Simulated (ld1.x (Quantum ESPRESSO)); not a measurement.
## Scattering properties, TM semilocal potential for Ca

ld1.x (Quantum ESPRESSO) 7.5 input, shortened:

```
&input
   title='Ca', zed=20., rel=1, dft='PZ', iswitch=3,
   config='[Ar] 3d0 4s1 4p1'
 /
 &inputp
   pseudotype=1, tm=.true., lloc=0,
   nlcc=.true., new_core_ps=.true., rcore=0.90
 /
3
3P  2  1   6.00   0.00  1.05  1.05  0.0
3D  3  2   0.00   0.00  2.90  2.90  0.0
3S  1  0   2.00   0.00  1.70  1.70  0.0
 &test
   configts(1)='3s2 3p6 3d0 4s1 4p1'
 /
```

Occupied shells without a wave of their own: 4p, 4s. They enter only through the test configuration that unscreens the potential, and ld1.x also counts them in the model core charge.

The phase is arctan(r·u′/u) with u = r·R(r), unwrapped; energies in Ry, scanned from -6 to 5 Ry. A pole is an energy at which the radial function vanishes at the test radius. The pseudo phase is shifted by a multiple of π to meet the all-electron one at the reference energy, and phase errors are pseudo minus all-electron; the curves can meet again beyond the range given. Levels narrower than the energy grid can be missing from the lists of poles.

Task: For each channel, where are the poles, and over which energies does the pseudopotential scatter like the atom?

Result:

```
channel  radius (bohr)  reference energy (Ry)  poles, all-electron  poles, pseudo  unbroken range about the reference energy with phases within 0.05 rad  phase error 1 Ry above the reference energy (rad)
      s           3.15                  -3.54          -3.52, 1.34    -3.52, 1.05                                                             below -0.7                                             -0.001
      p           3.15                  -2.16          -2.12, 2.05    -2.12, 2.03                                                              below 4.2                                             -0.000
      d           3.15                  -0.24           0.00, 3.18     0.02, 4.31                                                              below 0.4                                             +0.124
```

The potential misses its own reference levels by up to 0.3 eV. ld1.x takes every shell without a wave as core, so the model core holds the 4p, 4s electrons as well and exchange and correlation see them twice. This cancels in the reference configuration, but the file is broken for other ones, and its errors say nothing about a proper core correction.

Phases in the s channel:

```json
{"E (Ry)": "-6.00", "all-electron": "1.431", "pseudo": "1.431"}
{"E (Ry)": "-5.74", "all-electron": "1.428", "pseudo": "1.428"}
{"E (Ry)": "-5.48", "all-electron": "1.424", "pseudo": "1.424"}
{"E (Ry)": "-5.22", "all-electron": "1.419", "pseudo": "1.419"}
{"E (Ry)": "-4.96", "all-electron": "1.414", "pseudo": "1.414"}
{"E (Ry)": "-4.70", "all-electron": "1.409", "pseudo": "1.409"}
{"E (Ry)": "-4.44", "all-electron": "1.402", "pseudo": "1.402"}
{"E (Ry)": "-4.18", "all-electron": "1.394", "pseudo": "1.394"}
{"E (Ry)": "-3.92", "all-electron": "1.382", "pseudo": "1.382"}
{"E (Ry)": "-3.66", "all-electron": "1.344", "pseudo": "1.343"}
{"E (Ry)": "-3.40", "all-electron": "-1.734", "pseudo": "-1.734"}
{"E (Ry)": "-3.14", "all-electron": "-1.763", "pseudo": "-1.763"}
{"E (Ry)": "-2.88", "all-electron": "-1.779", "pseudo": "-1.779"}
{"E (Ry)": "-2.62", "all-electron": "-1.795", "pseudo": "-1.795"}
{"E (Ry)": "-2.36", "all-electron": "-1.813", "pseudo": "-1.813"}
{"E (Ry)": "-2.10", "all-electron": "-1.835", "pseudo": "-1.836"}
{"E (Ry)": "-1.84", "all-electron": "-1.863", "pseudo": "-1.864"}
{"E (Ry)": "-1.58", "all-electron": "-1.900", "pseudo": "-1.903"}
{"E (Ry)": "-1.32", "all-electron": "-1.953", "pseudo": "-1.959"}
{"E (Ry)": "-1.06", "all-electron": "-2.035", "pseudo": "-2.049"}
{"E (Ry)": "-0.80", "all-electron": "-2.180", "pseudo": "-2.215"}
{"E (Ry)": "-0.54", "all-electron": "-2.484", "pseudo": "-2.592"}
{"E (Ry)": "-0.28", "all-electron": "-3.173", "pseudo": "-3.430"}
{"E (Ry)": "-0.02", "all-electron": "-3.955", "pseudo": "-4.133"}
{"E (Ry)": "0.24", "all-electron": "-4.326", "pseudo": "-4.425"}
{"E (Ry)": "0.50", "all-electron": "-4.497", "pseudo": "-4.565"}
{"E (Ry)": "0.76", "all-electron": "-4.593", "pseudo": "-4.648"}
{"E (Ry)": "1.02", "all-electron": "-4.656", "pseudo": "-4.707"}
{"E (Ry)": "1.28", "all-electron": "-4.703", "pseudo": "-4.754"}
{"E (Ry)": "1.54", "all-electron": "-4.741", "pseudo": "-4.797"}
{"E (Ry)": "1.80", "all-electron": "-4.775", "pseudo": "-4.840"}
{"E (Ry)": "2.06", "all-electron": "-4.808", "pseudo": "-4.891"}
{"E (Ry)": "2.32", "all-electron": "-4.843", "pseudo": "-4.957"}
{"E (Ry)": "2.58", "all-electron": "-4.883", "pseudo": "-5.059"}
{"E (Ry)": "2.84", "all-electron": "-4.934", "pseudo": "-5.250"}
{"E (Ry)": "3.10", "all-electron": "-5.004", "pseudo": "-5.724"}
{"E (Ry)": "3.36", "all-electron": "-5.117", "pseudo": "-6.700"}
{"E (Ry)": "3.62", "all-electron": "-5.331", "pseudo": "-7.292"}
{"E (Ry)": "3.88", "all-electron": "-5.827", "pseudo": "-7.520"}
{"E (Ry)": "4.14", "all-electron": "-6.699", "pseudo": "-7.631"}
{"E (Ry)": "4.40", "all-electron": "-7.242", "pseudo": "-7.697"}
{"E (Ry)": "4.66", "all-electron": "-7.472", "pseudo": "-7.742"}
{"E (Ry)": "4.92", "all-electron": "-7.589", "pseudo": "-7.775"}
```

Timing: the calculation behind this took 1.2 s (wall time) on one thread (processor not recorded).
